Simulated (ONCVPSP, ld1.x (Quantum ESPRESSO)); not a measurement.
# Hardness and transferability of assorted potentials

Generated with ld1.x 7.5 (TM, RRKJ, ultrasoft, PAW), atompaw 4.2 or ONCVPSP 4.0.1. The cutoff is in Ry: for ld1.x and atompaw files where the sum of valence levels is converged to 10 mRy in a Bessel basis, for ONCV files where the hardest occupied wave has 1 mHa per electron of residual kinetic energy. The error is the largest all-electron minus pseudo excitation energy over each file’s own test configurations (ionisations up to +4, promotions, holes and added fractions of an electron), all of which were solved. The labels leave out finer settings (local radius, basis sizes, second energies), which also bear on the numbers. Spin-polarised tests are not counted. The rows are a selection from randomly drawn settings: files with unsolved tests, undetermined cutoffs or missed reference levels are left out.

A true bound ghost makes a file unfit for plane-wave use even where its test errors are small: the radial tests pick states by their node count and pass the ghost by.

| element | potential | cutoff (Ry) | largest error (meV) | bound ghosts |
| --- | --- | --- | --- | --- |
| Ge | RRKJ, PBE, scalar-relativistic, rc 1.85/1.90/2.05 (spd), local s, core correction no, reference 4s2 4p1.5 | 30 | +113 | d |
| I | PAW, PBE, scalar-relativistic, rc 1.80/2.10/1.25 (spd), local smoothed, core correction yes, reference 4d10 5s2 5p5 | 100 | +142 | s, p |
| Xe | ONCV, LDA (Perdew-Wang 92), scalar-relativistic, rc 1.35/1.25/1.40 (spd), local smoothed, core correction yes, reference 4s2 4p6 4d10 5s2 5p6, qcut 7.7/13.5/11.5, projectors 3/2/3 | 122 | -27 | none |
| Hf | RRKJ, revPBE, scalar-relativistic, rc 2.85/3.20/2.25 (spd), local s, core correction yes, reference 5d2 6s2 6p0 | 21 | -289 | none |
| Hf | TM, PBE, scalar-relativistic, rc 2.25/3.95/2.05 (spd), local p, core correction yes, reference 5d2 6s2 6p0 | 25 | -361 | none |
| Hg | RRKJ, PBEsol, scalar-relativistic, rc 1.90/2.05/2.25 (spd), local s, core correction yes, reference 5d10 6s1 6p0 | 35 | -388 | none |
| Po | ultrasoft, PBE, fully relativistic, rc 1.90/2.55/1.60 (spd), local smoothed, core correction no, reference 5d10 6s2 6p4 | 55 | -63 | none |

Q: Fill in the row for Po: TM, PBE, fully relativistic, rc 1.45/1.90/1.85 (spd), local d, core correction yes, reference 6s1.5 6p4.5.

A: cutoff 60 Ry, largest error -398 meV, bound ghosts: s, p3/2, p1/2.

Timing: 8 timed runs behind this took 1.8 to 4 s of wall time each (median 3.1 s), on one thread (processor not recorded). For example: ONCVPSP, 4 s.
